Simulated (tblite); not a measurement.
C4H8O4Si.
SMILES with atom numbers: `[CH3:1][O:2][C:3](=[O:4])[SiH2:5][O:6][C:7]([CH3:8])=[O:9]` (hydrogens: H10, H11, H12 on C1; H13, H14 on Si5; H15, H16, H17 on C8)

Computed with GFN2-xTB (tblite), gas phase: L-BFGS steps from a force-field or distance-geometry start until the largest atomic force falls under 0.01 eV/Å.

Step 118: E = -835.3144 eV
```
atom  x, y, z in Å  |  force x, y, z in eV/Å
C1     -3.1626   -0.8466   -0.1155    0.001   0.000   0.005
O2     -1.9011   -0.3027   -0.5001   -0.008   0.017   0.001
C3     -1.6593    0.9850   -0.2409   -0.042   0.017   0.013
O4     -2.4538    1.7241    0.2848    0.016  -0.020  -0.024
Si5     0.0815    1.4640   -0.8830   -0.006  -0.035  -0.012
O6      1.0511    0.6167    0.1583   -0.018  -0.004   0.006
C7      2.3853    0.6272    0.0622    0.008  -0.006   0.022
C8      3.0333   -0.2747    1.0710    0.000  -0.004   0.011
O9      2.9555    1.2918   -0.7553    0.023   0.004  -0.019
H10    -3.7754   -0.9967   -1.0050    0.019   0.009  -0.027
H11    -2.9779   -1.8022    0.3719    0.006  -0.001   0.017
H12    -3.6653   -0.1549    0.5623   -0.006  -0.010   0.021
H13     0.2536    0.9335   -2.2306    0.011   0.016   0.002
H14     0.2989    2.8958   -0.7493    0.017   0.007   0.016
H15     2.7465    0.0345    2.0741   -0.007   0.016  -0.020
H16     4.1142   -0.2451    0.9672   -0.027   0.010  -0.017
H17     2.6686   -1.2881    0.9179    0.016  -0.016   0.006
```

Step 119: E = -835.3148 eV
```
atom  x, y, z in Å  |  force x, y, z in eV/Å
C1     -3.1484   -0.8519   -0.1072    0.000   0.000   0.000
O2     -1.8910   -0.3016   -0.4967   -0.017   0.046   0.025
C3     -1.6581    0.9904   -0.2468   -0.060   0.015  -0.004
O4     -2.4593    1.7296    0.2690    0.031  -0.044  -0.028
Si5     0.0819    1.4732   -0.8891   -0.016  -0.024  -0.018
O6      1.0472    0.6162    0.1469   -0.019  -0.003   0.004
C7      2.3819    0.6271    0.0611    0.016  -0.002   0.000
C8      3.0194   -0.2822    1.0700    0.002   0.004   0.022
O9      2.9591    1.2987   -0.7464    0.013  -0.018   0.005
H10    -3.7634   -1.0067   -0.9945    0.022   0.006  -0.025
H11    -2.9551   -1.8055    0.3807    0.001  -0.002   0.015
H12    -3.6549   -0.1635    0.5713    0.007  -0.007   0.016
H13     0.2525    0.9556   -2.2423    0.011   0.012   0.010
H14     0.3026    2.9039   -0.7472    0.014   0.003   0.019
H15     2.7408    0.0390    2.0720    0.004   0.014  -0.023
H16     4.1000   -0.2701    0.9622   -0.019   0.012  -0.013
H17     2.6381   -1.2907    0.9270    0.010  -0.013  -0.005
```

Step 120: E = -835.3152 eV
```
atom  x, y, z in Å  |  force x, y, z in eV/Å
C1     -3.1349   -0.8562   -0.1010   -0.004   0.000   0.001
O2     -1.8817   -0.2986   -0.4926   -0.017   0.056   0.037
C3     -1.6591    0.9972   -0.2522   -0.061   0.017  -0.014
O4     -2.4674    1.7353    0.2539    0.039  -0.054  -0.029
Si5     0.0814    1.4813   -0.8926   -0.020  -0.002  -0.009
O6      1.0424    0.6189    0.1423   -0.032  -0.008   0.009
C7      2.3772    0.6264    0.0614   -0.012  -0.036   0.013
C8      3.0078   -0.2885    1.0691    0.004  -0.003   0.024
O9      2.9584    1.2992   -0.7411    0.047   0.014  -0.029
H10    -3.7498   -1.0149   -0.9878    0.018   0.001  -0.019
H11    -2.9341   -1.8079    0.3876   -0.004  -0.004   0.008
H12    -3.6459   -0.1716    0.5786    0.014  -0.005   0.009
H13     0.2521    0.9714   -2.2483    0.013   0.005   0.007
H14     0.3067    2.9114   -0.7467    0.009  -0.005   0.020
H15     2.7384    0.0416    2.0705    0.008   0.011  -0.012
H16     4.0875   -0.2902    0.9552   -0.006   0.016  -0.007
H17     2.6140   -1.2933    0.9336    0.003  -0.005  -0.009
```

Step 121: E = -835.3157 eV
```
atom  x, y, z in Å  |  force x, y, z in eV/Å
C1     -3.1202   -0.8604   -0.0928   -0.013   0.000  -0.005
O2     -1.8712   -0.2962   -0.4862   -0.008   0.050   0.041
C3     -1.6614    1.0042   -0.2614   -0.039   0.014  -0.025
O4     -2.4787    1.7422    0.2294    0.022  -0.042  -0.018
Si5     0.0807    1.4890   -0.8960   -0.020   0.029   0.004
O6      1.0355    0.6167    0.1362   -0.026  -0.006   0.004
C7      2.3708    0.6248    0.0626   -0.017  -0.030  -0.013
C8      2.9961   -0.2958    1.0679    0.005   0.000   0.017
O9      2.9562    1.3037   -0.7320    0.038   0.000  -0.014
H10    -3.7346   -1.0232   -0.9795    0.011  -0.002  -0.011
H11    -2.9123   -1.8103    0.3962   -0.006  -0.009   0.008
H12    -3.6348   -0.1788    0.5869    0.013  -0.003   0.005
H13     0.2515    0.9911   -2.2556    0.018  -0.004  -0.002
H14     0.3121    2.9180   -0.7412    0.004  -0.018   0.020
H15     2.7402    0.0454    2.0689    0.010   0.006   0.002
H16     4.0738   -0.3126    0.9439    0.022   0.021   0.000
H17     2.5894   -1.2964    0.9427   -0.014  -0.005  -0.012
```

Task: Estimate the geometry and energy of step 122. (The exact step hangs on the optimiser's Hessian estimate; all steps are aligned on step 121, rigid shifts and turns removed.)

Result: E = -835.3163 eV, largest force 0.115 eV/Å
```
atom  x, y, z in Å  |  force x, y, z in eV/Å
C1     -3.0991   -0.8667   -0.0813   -0.013  -0.004  -0.006
O2     -1.8548   -0.2927   -0.4730   -0.005   0.076   0.044
C3     -1.6676    1.0162   -0.2780   -0.055   0.031   0.000
O4     -2.5014    1.7558    0.1829    0.055  -0.092  -0.043
Si5     0.0796    1.5011   -0.8973   -0.014   0.048   0.029
O6      1.0239    0.6168    0.1353   -0.029  -0.006   0.000
C7      2.3592    0.6235    0.0670   -0.021  -0.030  -0.022
C8      2.9821   -0.3066    1.0649    0.012  -0.024   0.011
O9      2.9475    1.3107   -0.7185    0.048   0.004  -0.021
H10    -3.7111   -1.0355   -0.9685    0.003  -0.001  -0.004
H11    -2.8825   -1.8141    0.4086   -0.009  -0.010   0.007
H12    -3.6192   -0.1889    0.5980    0.001  -0.001   0.003
H13     0.2547    1.0134   -2.2589    0.025  -0.013  -0.021
H14     0.3192    2.9279   -0.7328   -0.002  -0.025   0.020
H15     2.7527    0.0478    2.0680    0.013  -0.009  -0.004
H16     4.0576   -0.3472    0.9215    0.002   0.029   0.006
H17     2.5525   -1.3000    0.9523   -0.011   0.027   0.000
```

The energy changes by -0.0006 eV. The first-order estimate −F·Δx gives -0.0009 eV and the mean of the old and new forces, exact on a quadratic surface, -0.0005 eV. The step makes an angle of 86° with the force vector and moves no atom by more than 0.054 Å.

The cost below is that of the whole relaxation. On Arm Neoverse V2, one thread (shared host), this took 1.1 s.
